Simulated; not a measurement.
The numbers below are computed, except where a source is named.
All-electron atom: Cl+ in [Ne] 3s2 3p4. Level of theory: scalar-relativistic Kohn-Sham, LDA (Slater exchange, Perdew-Wang correlation), spin-polarised, spherical densities, point nucleus; open shells are filled with parallel spins first (a radial shooting solver on a logarithmic mesh with Libxc functionals).

Unscreened Slater integrals over Kohn-Sham orbitals (hartree). They are taken over the spin-up orbitals. Empty in this configuration: 4s.

\begin{tabular}{lr}
integral & value \\ \hline
F0(3p,3p) & 0.53502 \\
F2(3p,3p) & 0.26806 \\
F0(3p,3s) & 0.56783 \\
G1(3p,3s) & 0.37456 \\
F0(3p,2p) & 0.73289 \\
F2(3p,2p) & 0.12479 \\
G0(3p,2p) & 0.049972 \\
G2(3p,2p) & 0.050011 \\
F0(3p,4s) & 0.26205 \\
G1(3p,4s) & 0.022558 \\
F0(3s,3s) & 0.60724 \\
F0(3s,2p) & 0.81010 \\
G1(3s,2p) & 0.061277 \\
F0(3s,4s) & 0.26586 \\
G0(3s,4s) & 0.014620 \\
F0(2p,2p) & 2.2507 \\
F2(2p,2p) & 1.0430 \\
F0(2p,4s) & 0.28840 \\
G1(2p,4s) & 0.0072486 \\
F0(4s,4s) & 0.20624 \\
\end{tabular}

Derived for the open shells (J is the average intra-shell exchange parameter used in DFT+U). 3p: J = F2/5 = 0.05361 hartree; in LS coupling 1D lies 6 F2/25 = 0.06433 hartree above 3P.

The run behind this took 0.13 s (wall time) on one thread (processor not recorded).
